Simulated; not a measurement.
Reaction (redistribution): `C[Se][Zr]([F])([F])[N](C)C` + `[F][In]([F])[I]` → `C[N](C)[Zr]([F])([F])[I]` + `C[Se][In]([F])[F]`

Isolated molecules relaxed with PBE0-D4/def2-TZVP; ΔE leaves out vibrations. CCSD(T)/CBS is the MP2 limit (def2-TZVPP, def2-QZVPP) plus CCSD(T) − MP2 in def2-TZVPP, frozen cores. Functionals use def2-TZVPP. def2 core potentials past Kr. For I, In, Se, Zr outer-core shells are correlated without core-valence functions, which leaves a few kJ/mol of doubt a bond. Scalar relativity is left out up to krypton. Each species was taken in one conformer, which may not be the lowest.

```
        level  ΔE (kcal/mol)
     BHLYP-D4           -9.3
 MP2/def2-SVP           -7.4
CCSD/def2-SVP           -7.4
HF/def2-TZVPP           -9.8
```

(1) What does CCSD(T)/CBS give? (An estimate is asked.)

Largest T1 diagnostic among the species: 0.015.

## Answers

(1) Computed: -8.9 kcal/mol. The listed levels differ from it by -0.4, 1.5, 1.5, -0.9 kcal/mol.

Leaving LDA and LC-ωPBE aside and taking each functional with its dispersion term where it has one, the values, not all of them listed here, spread over 1.3 kcal/mol, from B2PLYP to revPBE-D4. At CCSD(T), def2-SVP lies +1.6 kcal/mol from the extrapolated value and def2-TZVPP −0.3 kcal/mol. The D4 term adds +0.9 kcal/mol with B3LYP and +0.6 kcal/mol with PBE0; it sums over pairs of atoms, weighted by their polarisabilities, and B3LYP, whose exchange is more repulsive, gets the larger term.

B3LYP here is the variant with VWN-RPA as its local correlation; programs differ in this.

CCSD(T)/CBS has its own doubt, a few kJ/mol and more with outer-core shells, so smaller differences from it don't rank the levels.

Wall times of runs on species here (4 to 17 atoms): revPBE-D4/def2-TZVPP single point (4 runs), 0.8 to 6 s each on 2 to 4 threads, plus one NVIDIA H100 GPU for 2 of the runs; PBE0-D4/def2-TZVP vibrational analysis (3 runs), 23 s to 3.8 min each on 2 to 4 threads, plus one NVIDIA H100 GPU for one of the runs. They ran on various AMD EPYC, Arm Neoverse and Intel Xeon processors. The hosts and some GPUs were shared with other jobs. The program was a development build.
